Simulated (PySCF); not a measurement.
# How the electrostatic solvation energy scales with the dielectric constant

System: H$_{5}$Cl$_{2}$NSi$_{2}$ (SMILES Cl[SiH2]N[SiH2]Cl), singlet, geometry from GFN2-xTB. Level: PBE/6-31G run with PySCF. Sums are taken with unrounded values, so a last digit can differ.

IEF-PCM at a fixed geometry gives E(solvent) - E(gas) = -3.86 kcal/mol in methanol (ε = 32.613). Other solvents: 2-propanol (ε = 19.264), n-hexane (ε = 1.8819).

**Question.** Estimate the other solvents by scaling with f(ε) = (ε - 1)/(2ε + 1) (Onsager, for a dipole).

**Answer.** f = 0.4774 for methanol; each estimate is -3.86 × f(ε)/0.4774.
| solvent | f(ε) | estimate (kcal/mol) | IEF-PCM run (kcal/mol) |
|---|---|---|---|
| 2-propanol | 0.4621 | -3.74 | -3.73 |
| n-hexane | 0.1851 | -1.50 | -1.42 |
The scaling leaves out higher multipoles, the cavity's shape and the solute's polarisation. Cavity and dispersion terms are in neither column.
